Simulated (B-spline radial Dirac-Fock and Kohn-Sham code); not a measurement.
Relativistic shifts of the levels of Mt⁴⁺

System: Mt⁴⁺, configuration 1s2 2s2 2p6 3s2 3p6 3d10 4s2 4p6 4d10 4f14 5s2 5p6 5d10 5f14 6s2 6p6 6d5 (predicted ground configuration).

Both columns are ΔSCF binding energies of the configuration average from a radial B-spline solver: non-relativistic Hartree-Fock with a point nucleus, and Dirac-Fock with a finite nucleus and the Coulomb interaction alone, averaged over the two j levels with weights 2j+1.

| shell | Hartree-Fock (eV) | Dirac-Fock (eV) | shift (eV) | shift (%) |
| --- | --- | --- | --- | --- |
| 1s | 143625.2 | 178725.2 | +35100.07 | +24.44 |
| 2s | 25988.8 | 36040.8 | +10051.98 | +38.68 |
| 2p | 25256.7 | 28789.0 | +3532.27 | +13.99 |
| 3s | 7034.1 | 9690.4 | +2656.29 | +37.76 |
| 3p | 6663.9 | 7696.8 | +1032.95 | +15.50 |
| 3d | 5978.9 | 5949.5 | -29.40 | -0.49 |
| 4s | 2018.7 | 2795.7 | +777.00 | +38.49 |
| 4p | 1836.4 | 2132.3 | +295.93 | +16.11 |
| 4d | 1496.3 | 1486.1 | -10.23 | -0.68 |
| 4f | 1017.6 | 939.5 | -78.12 | -7.68 |
| 5s | 531.9 | 750.1 | +218.21 | +41.02 |
| 5p | 451.9 | 527.7 | +75.85 | +16.79 |
| 5d | 306.8 | 298.4 | -8.32 | -2.71 |
| 5f | 121.3 | 102.2 | -19.16 | -15.79 |
| 6s | 122.5 | 170.1 | +47.65 | +38.90 |
| 6p | 94.48 | 107.8 | +13.32 | +14.10 |
| 6d | 53.48 | 50.93 | -2.55 | -4.77 |

Relativity binds 1s, 2s, 2p, 3s, 3p, 4s, 4p, 5s, 5p, 6s, 6p more strongly, among those listed most of all 5s in relative terms, and 3d, 4d, 4f, 5d, 5f, 6d more weakly, because the contracted s and p shells screen the nucleus better.

Values without a named source are computed, but for edge energies of neutral atoms, which are taken from tables.
